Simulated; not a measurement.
**Molecular dynamics of C₂H₈ClIn**

Input:

```yaml
crystal:
  periodic: [false, false, false]
  atoms:
    - { symbol: In, position_ang: [0.023286, -0.255913, -0.042697] }
    - { symbol: C, position_ang: [-0.014204, -0.118154, 2.351077] }
    - { symbol: H, position_ang: [-0.440998, -0.814994, 3.083135] }
    - { symbol: H, position_ang: [1.026578, 0.059233, 2.633833] }
    - { symbol: H, position_ang: [-0.595156, 0.80467, 2.435852] }
    - { symbol: C, position_ang: [1.939654, -0.153558, -0.986462] }
    - { symbol: H, position_ang: [2.551175, -0.996499, -0.663377] }
    - { symbol: H, position_ang: [1.811119, -0.185528, -2.068531] }
    - { symbol: H, position_ang: [2.426613, 0.78129, -0.705995] }
    - { symbol: Cl, position_ang: [-1.988429, 0.739213, -0.757418] }
    - { symbol: H, position_ang: [-0.47892, -2.018251, 0.684943] }
    - { symbol: H, position_ang: [-0.331718, -1.308908, 1.469441] }
basis:
  gaussian: { orbitals: def2-SVP }
hamiltonian:
  xc: { name: BHLYP }
  dispersion: d4
md:
  timestep: 0.5
  n_steps: 200
  ensemble: nve
  temperature: 300.0
  initial_velocities: maxwell_boltzmann
  seed: 2721
```

Command:

```bash
$ dft run input.yaml --threads 4 --pin off --max-ram 5120MiB --backend cpu --events-out ev --progress --plain --runs-dir out
```

It starts at the highest image of a converged band. Of that band: Neighbouring images differ by up to 1.8 eV, so the band resolves the path poorly. A vibrational analysis at the climbing image gives one clearly imaginary mode, 1793i cm⁻¹: a first-order saddle point.

Output, in part (step lines, the closing report, with atoms numbered from 0):

```
md step     0: t =     0.00 fs  T =   300.0 K  F+E_penalty+E_count = -19890.66609633 eV  E_kin = 0.387780 eV  conserved = -19890.27831633 eV  (26 SCF iters)
[... lines left out ...]
Total energy: -19892.20039985 eV, -731.0248812768 hartree
Atom 0 at     0.102165     0.032314     0.155730 Å, force     0.280703    -0.879460    -1.326162 eV/Å
Atom 1 at     0.112135    -0.098537     2.266564 Å, force     0.701465    -0.902390     0.489452 eV/Å
Atom 2 at     0.152820    -1.085891     2.768443 Å, force    -0.001637     0.170813    -0.804563 eV/Å
Atom 3 at     0.943134     0.455086     2.674827 Å, force     0.402894     0.414751     0.090218 eV/Å
Atom 4 at    -0.780776     0.354089     2.586723 Å, force    -1.342568     0.802727     0.634127 eV/Å
Atom 5 at     1.434666    -0.615653    -1.466800 Å, force    -0.416554    -1.406464    -0.637043 eV/Å
Atom 6 at     2.322160    -1.212283    -1.191494 Å, force    -0.469482     0.066606     0.328765 eV/Å
Atom 7 at     0.814466    -1.254702    -2.187682 Å, force     0.699027     0.909521     1.079397 eV/Å
Atom 8 at     1.847056     0.186148    -2.054851 Å, force    -0.082750     0.745698    -0.271534 eV/Å
Atom 9 at    -1.933525     0.525763    -1.041934 Å, force     0.228923     0.078193     0.417369 eV/Å
Atom 10 at    -2.706636   -10.266376    -0.680839 Å, force     0.009675     0.019797     0.006916 eV/Å
Atom 11 at    -3.027402   -10.906945    -0.911383 Å, force    -0.009697    -0.019792    -0.006943 eV/Å
Dipole moment:     0.608865    -0.061359     0.482475 e Å
```

The steps, from the saved trajectory:

```csv
time (fs),T (K),potential energy less start (eV),conserved less start (meV/atom)
0,300,0.000,0.00
3,142,0.207,0.26
6,146,0.202,0.16
9,226,0.098,0.19
12,452,-0.194,0.26
15,825,-0.679,0.04
18,1066,-0.989,0.11
21,1333,-1.336,-0.07
24,1319,-1.315,0.21
27,1336,-1.337,0.22
30,1381,-1.397,-0.03
33,1364,-1.375,0.02
36,1402,-1.425,0.01
39,1333,-1.332,0.31
42,1382,-1.397,0.17
45,1353,-1.361,-0.01
48,1331,-1.333,-0.02
51,1369,-1.381,0.07
54,1383,-1.396,0.27
57,1428,-1.457,0.16
60,1433,-1.465,0.04
63,1539,-1.602,-0.07
66,1571,-1.642,0.02
69,1429,-1.456,0.26
72,1358,-1.366,0.20
75,1355,-1.363,0.06
78,1438,-1.472,-0.10
81,1358,-1.366,0.08
84,1332,-1.332,0.21
87,1418,-1.443,0.20
90,1472,-1.514,0.07
93,1511,-1.566,-0.06
96,1479,-1.523,0.07
99,1477,-1.520,0.12
```

The run went to its last step. The conserved energy stayed within 0.43 meV per atom of its start (net change -0.059 meV per atom), so the integration is sound. The kinetic energy rose, since the run started high on the potential surface and went downhill. It ends in pieces (C2H6ClIn + H2), so much of that is their flight and rotation, not heat. A run of 0.1 ps of so small a system gives no equilibrium averages. The orbitals stay closed-shell, which can raise the energy where a bond breaks towards radicals; this wasn't checked here.

Between its relaxed ends the band would form In1–H11, C2–H12 and break In1–C2, H11–H12. These pairs go: In1–H11 1.97 → 10.71 Å, C2–H12 1.52 → 11.70 Å, In1–C2 2.40 → 2.11 Å, H11–H12 1.07 → 0.75 Å. In the last frame they stand as before the step (other bonds may differ from the relaxed reactants and products). Also parted: In1–H12 1.88 → 11.43 Å. It ends as C2H6ClIn + H2. Pairs count as bonded within 1.25 times the sum of covalent radii (0.12 Å more for H–H).

Last frame:

```xyz
12
Properties=species:S:1:pos:R:3
In 0.102 0.032 0.156
C 0.112 -0.099 2.267
H 0.153 -1.086 2.768
H 0.943 0.455 2.675
H -0.781 0.354 2.587
C 1.435 -0.616 -1.467
H 2.322 -1.212 -1.192
H 0.815 -1.255 -2.188
H 1.847 0.186 -2.055
Cl -1.933 0.526 -1.042
H -2.707 -10.266 -0.681
H -3.027 -10.907 -0.911
```

Time of the run: 6.3 min on 4 threads of Arm Neoverse V1, with other jobs on the host, peak memory 0.28 GiB.
